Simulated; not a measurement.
Reactions of `CB[SiH2]CC`.

Calculated with an electronic-structure code (gas phase, PBE0-D4/def2-TZVP geometries, no zero-point term in ΔE). CBS: MP2 limit from def2 TZ/QZ plus the TZ coupled-cluster correction, frozen cores. This one scheme is used for every species. DFT in def2-TZVPP. Elements past krypton have def2 core potentials. For Br, Ga, Ge, Te outer-core shells are correlated without core-valence functions, which leaves a few kJ/mol of doubt a bond. Scalar relativity is left out up to krypton. Each species was taken in one conformer, which may not be the lowest.

| reaction | ωB97X-V (eV) |
| --- | --- |
| `CB[SiH2]CC` + `C[NH][Al]([OH])[OH]` → `C[N](C)[Al]([OH])[OH]` + `CB[SiH2]C` | 0.17 |
| `CB[SiH2]CC` + H₂Te → `CC[TeH]` + `CB[SiH3]` | 0.29 |
| `CB[SiH2]CC` + `BN` → `CBBN` + `CC[SiH3]` | 0.03 |
| `CB[SiH2]CC` + `BS` → `BS[SiH2]BC` + `CC` | -0.65 |
| `CB[SiH2]CC` → `B[Si](C)(C)C` | -0.37 |
| `CB[SiH2]CC` + `[SiH3]N[SiH3]` → `CBN([SiH3])[SiH3]` + `CC[SiH3]` | -1.44 |
| `CB[SiH2]CC` + `O[SiH3]` → `CC[SiH2]O[SiH3]` + `BC` | -1.36 |
| `CB[SiH2]CC` + `[CH3][GeH2][CH2]S` → `CC[SiH2]CS` + `C[BH][GeH2][CH3]` | -0.20 |
| `CB[SiH2]CC` + `[CH3][GaH][SiH3]` → `C[BH][GaH][CH3]` + `CC[SiH2][SiH3]` | 0.12 |
| `CB[SiH2]CC` + HBr → `CC[SiH2]Br` + `BC` | -1.24 |

(1) Give the CCSD(T)/CBS values in the same order. (Best estimate.)

Largest T1 diagnostic: 0.015, for `BS`.

Answers

(1) The program gave: 0.20, 0.21, 0.05, -0.69, -0.41, -1.48, -1.38, -0.23, 0.10, -1.27 eV.

Wall-clock times of runs on species here (2 to 16 atoms): PBE0-D4/def2-TZVPP single point (27 runs), 0.25 to 9.5 s each on 2 to 4 threads, plus one NVIDIA H100 GPU for 3 of the runs; PBE0-D4/def2-TZVP vibrational analysis (18 runs), 1.5 s to 4.7 min each on 2 to 4 threads, plus one NVIDIA H100 GPU for one of the runs. They ran on various AMD EPYC, Arm Neoverse and Intel Xeon processors (where recorded). Some hosts and some GPUs were shared, and the program was a development build.
